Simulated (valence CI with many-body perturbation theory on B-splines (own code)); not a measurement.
## Fl49+: one-electron terms

Level of theory: configuration interaction combined with many-body perturbation theory (CI+MBPT): five valence electrons over a frozen Dirac-Fock core [Kr] 4d10 4f14, radial functions for each j: 9 s, 9 p, 8 d, 6 f, 3 g, 1 h, with the one-electron correlation potential Σ1 (screened to all orders), the two-electron term Σ2, the three-electron term Σ3, Breit, model QED; selected single and double excitations, second order for the rest (own B-spline code, finite nucleus).

No measured spectrum was set against this ion. As an estimate, large intervals hold to a few tenths of a per cent, small ones and those within an open d or f shell to about a per cent. The list stops below the first excitations out of the core. The start configuration was taken from a lighter ion of the sequence.

These are the spectroscopic orbitals of the CI (the correlating ones are not listed), shaped by the core and the other valence electrons. h is the expectation value of the core's Dirac-Fock operator, without the valence repulsion; Σ1 is computed up to l = 3 at one energy for each symmetry, that of its lowest orbital but kept below the first core excitation, so for empty shells it is not the orbital's own correlation shift; Breit and QED include the response of the core.

```
Orbital  h (hartree)  Σ1 (cm⁻¹)  Breit (cm⁻¹)  QED (cm⁻¹)  ⟨r⟩ (bohr)
  5s1/2      -101.58     -29144         29091       19947      0.4109
  6s1/2      -63.039     -10301         13428        9414      0.6645
  7s1/2       -43.06      -5019          7187        5167      0.9790
  8s1/2      -31.303      -2892          4376        3164       1.352
  5p1/2      -97.226     -30347         44020        4750      0.4128
  6p1/2      -60.782     -10731         20470        2243      0.6741
  7p1/2      -41.752      -5311         10942        1252      0.9939
  8p1/2      -30.478      -3085          6730         774       1.373
  5p3/2      -85.494     -20097         17008        4637      0.4732
  6p3/2      -54.966      -8050          8376        2315      0.7486
  7p3/2      -38.416      -4216          5736        1334       1.083
  8p3/2      -28.383      -2528          3604         841       1.477
  5d3/2      -78.913     -19000         14948        -499      0.4791
  6d3/2       -51.47      -8018          7559        -235      0.7668
  7d3/2      -36.343      -4339          4434        -132       1.112
  5d5/2       -76.94     -17167         10057         237      0.4933
  6d5/2      -50.446      -7376          5076         136      0.7838
  7d5/2      -35.739      -4018          3061        84.5       1.132
  5f5/2      -69.001     -16195          5857        -793      0.4957
  6f5/2      -46.315      -7119          3156        -418      0.8011
  5f7/2      -68.429     -15278          3256        -423      0.5012
  6f7/2      -46.006      -6689          1667        -220      0.8075
  5g7/2       -60.92                     1842        -245      0.4852
  5g9/2      -60.805                      408        -126      0.4872
```

Among the shells of the start configuration 5s2 5p3, Σ1 is largest in size for 5p1/2, where it is 0.14 % of h.

Lowest root of each symmetry, sizes in configuration state functions:

| J | Parity | Roots | Reference | Variational | Second order | Change by selected CI (cm⁻¹) | Change by second order (cm⁻¹) |
| --- | --- | --- | --- | --- | --- | --- | --- |
| 1/2 | even | 1 | 62 | 13687 | 166460 | -13144 | -31 |
| 3/2 | even | 2 | 104 | 23631 | 378846 | -14198 | -12 |
| 5/2 | even | 2 | 118 | 24557 | 570916 | -14685 | -20 |
| 1/2 | odd | 1 | 30 | 9332 | 229134 | -13338 | -19 |
| 3/2 | odd | 2 | 47 | 16192 | 417190 | -12452 | -13 |
| 5/2 | odd | 2 | 44 | 23324 | 721402 | -11885 | -25 |

Timing: the run behind this needed 2.3 min on one thread of Intel Xeon Platinum 8259CL (Skylake/Cascade Lake). The host was shared with other jobs, which can slow a run.
